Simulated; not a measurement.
Consider the redistribution: `C[S][Zn][S]C` + `[Cl][Sn][Br]` → `C[S][Zn][Br]` + `C[S][Sn][Cl]`.

Isolated molecules relaxed with PBE0-D4/def2-TZVP; ΔE leaves out vibrations. CCSD(T)/CBS is the MP2 limit (def2-TZVPP, def2-QZVPP) plus CCSD(T) − MP2 in def2-TZVPP, frozen cores. Functionals use def2-TZVPP. B3LYP here is the variant with VWN-RPA as its local correlation; programs differ in this. def2 core potentials past Kr. For Br, Sn outer-core shells are correlated without core-valence functions, which leaves a few kJ/mol of doubt a bond. Scalar relativity is left out up to krypton. One conformer a species, not always the lowest.

| level | ΔE (kJ/mol) | difference from CCSD(T)/CBS |
| --- | --- | --- |
| LDA (SPW92) | -22.1 | 1.5 |
| BLYP-D4 | -17.3 | 6.3 |
| PBE0-D4 | -21.1 | 2.5 |
| B3LYP-D4 | -19.8 | 3.8 |
| B2PLYP | -19.8 | 3.8 |
| PBE | -15.7 | 7.9 |
| r2SCAN0 | -21.8 | 1.8 |
| CCSD/def2-SVP | -30.9 | -7.3 |
| HF/def2-TZVPP | -23.9 | -0.3 |
| SCS-MP2/def2-QZVPP | -21.2 | 2.4 |
| CCSD(T)/CBS | -23.6 | 0 |

Largest T1 diagnostic among the species: 0.015.

At CCSD(T), def2-SVP lies −8.9 kJ/mol from the extrapolated value and def2-TZVPP −1.0 kJ/mol. Leaving LDA and LC-ωPBE aside and taking each functional with its dispersion term where it has one, the values, not all of them listed here, spread over 6.2 kJ/mol, from PBE-QIDH to BLYP-D4. LDA lies −6.4 kJ/mol from PBE without D4. From PBE to PBE0 (25 % exact exchange), in def2-TZVPP and without D4, ΔE moves by −3.4 kJ/mol.

CCSD(T)/CBS has its own doubt, a few kJ/mol and more with outer-core shells, so smaller differences from it don't rank the levels.

Wall-clock times of runs on species here (3 to 11 atoms): BLYP-D4/def2-TZVPP single point (4 runs), 1.1 to 12 s each on 2 to 4 threads, plus one NVIDIA H100 GPU for one of the runs; PBE0-D4/def2-TZVP vibrational analysis (3 runs), 18 to 90 s each on 2 to 4 threads, plus one NVIDIA H100 GPU for one of the runs. They ran on various AMD EPYC, Arm Neoverse and Intel Xeon processors (where recorded). Some hosts and some GPUs were shared, and the program was a development build.
